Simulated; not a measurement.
Bonds to the group Y in Y-Sn(N(CH3)2)3. Isolated molecules, 0 K electronic values unless said otherwise. Each species was relaxed from one start; no search for lower structures was made at this level. In the def2 sets, heavy atoms carry core potentials. Strings in code marks are SMILES.

The numbers are results of PBE0-D3(BJ)/def2-SVP run with an electronic-structure code, not measurements.

```csv
species,hole reorganisation energy (four-point) (eV),vertical ionisation energy (Delta-SCF) (eV),adiabatic ionisation energy (no zero-point term) (eV),HOMO–LUMO gap (eV)
group removed as a radical (`C[N](C)[Sn]([N](C)C)[N](C)C`),–,–,–,–
Y = methyl (`[CH3][Sn]([N](C)C)([N](C)C)[N](C)C`),0.982,7.09,6.66,6.12
Y = ethyl (`C[CH2][Sn]([N](C)C)([N](C)C)[N](C)C`),1.001,7.04,6.68,6.09
Y = n-butyl,1.018,7.01,6.64,6.10
Y = tert-butyl,0.928,6.96,6.62,5.94
Y = allyl (`C=C[CH2][Sn]([N](C)C)([N](C)C)[N](C)C`),0.949,6.96,6.64,5.45
Y = benzyl (`C[N](C)[Sn]([CH2]c1ccccc1)([N](C)C)[N](C)C`),1.126,6.94,6.57,5.18
Y = trifluoromethyl,0.867,7.38,7.07,5.81
```
